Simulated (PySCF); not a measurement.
Isomers of C4H9FOSi. Computed with PySCF, PBE0-D3(BJ)/def2-SVP geometry optimisation, gas phase. One conformer each; no zero-point energy, no entropy. No frequencies were run at this level. Point groups hold within 0.08 Å.

**Question.** Rank from lowest to highest electronic energy at this level (kcal/mol).
A. `[F:1][SiH:2]1[CH2:3][CH2:4][O:5][CH2:6][CH2:7]1` with F1–Si2–C3–C4 -79°, Si2–C3–C4–O5 -54°, C3–C4–O5–C6 73°, C4–O5–C6–C7 -73°
B. `[F:1][CH2:2][Si@@H:3]1[CH2:4][CH2:5][CH2:6][O:7]1` with F1–C2–Si3–C4 -74°, C2–Si3–C4–C5 -95°, Si3–C4–C5–C6 -35°, C4–C5–C6–O7 41°, C5–C6–O7–Si3 -26°
C. `[CH3:1][C@@H:2]1[CH2:3][C@@H:4]([F:5])[SiH2:6][O:7]1` with C1–C2–C3–C4 -164°, C2–C3–C4–F5 -77°, C3–C4–Si6–O7 -20°, C4–Si6–O7–C2 -3°
D. `[CH3:1][O:2][Si@@H:3]1[CH2:4][CH2:5][C@H:6]1[F:7]` with C1–O2–Si3–C4 -106°, O2–Si3–C4–C5 -139°, Si3–C4–C5–C6 28°, C4–C5–C6–F7 -153°, O2–Si3–C6–C5 143°
E. `[CH3:1][O:2][C@@H:3]1[SiH2:4][CH2:5][C@@H:6]1[F:7]` with C1–O2–C3–Si4 175°, O2–C3–Si4–C5 -91°, C3–Si4–C5–C6 -22°, Si4–C5–C6–F7 152°, O2–C3–C6–C5 78°

**Answer.** A (0.0), B (23.7), C (24.6), D (39.6), E (70.4).

As drawn, the lowest has an Si–F bond, which the highest lacks; the highest has a four-membered ring, which the lowest lacks. Neighbours under 2.5 kcal/mol apart (FC[Si@@H]1CCCO1 and C[C@@H]1C[C@@H](F)[SiH2]O1) can change places with a better method, another conformer or zero-point energy.

```json
{"SMILES": "F[SiH]1CCOCC1", "E (Eh)": "-621.65084", "E rel (kcal/mol)": "0.0", "dipole (D)": "0.74", "point group": "Cs", "A, B, C (MHz)": "3215, 1917, 1512"}
{"SMILES": "FC[Si@@H]1CCCO1", "E (Eh)": "-621.61303", "E rel (kcal/mol)": "23.7", "dipole (D)": "1.95", "point group": "C1", "A, B, C (MHz)": "4342, 1378, 1216"}
{"SMILES": "C[C@@H]1C[C@@H](F)[SiH2]O1", "E (Eh)": "-621.61170", "E rel (kcal/mol)": "24.6", "dipole (D)": "1.72", "point group": "C1", "A, B, C (MHz)": "3220, 1884, 1388"}
{"SMILES": "CO[Si@@H]1CC[C@H]1F", "E (Eh)": "-621.58780", "E rel (kcal/mol)": "39.6", "dipole (D)": "2.34", "point group": "C1", "A, B, C (MHz)": "3840, 1352, 1077"}
{"SMILES": "CO[C@@H]1[SiH2]C[C@@H]1F", "E (Eh)": "-621.53867", "E rel (kcal/mol)": "70.4", "dipole (D)": "1.04", "point group": "C1", "A, B, C (MHz)": "2977, 1959, 1348"}
```

Cost: 5 timed runs behind this (PBE0-D3(BJ)/def2-SVP geometry optimisation; inputs of 16 atoms) took 1.8 to 2.7 min of wall time each (median 2.1 min), on one thread of various AMD EPYC and Arm Neoverse processors (where recorded). Some hosts were shared with other jobs.
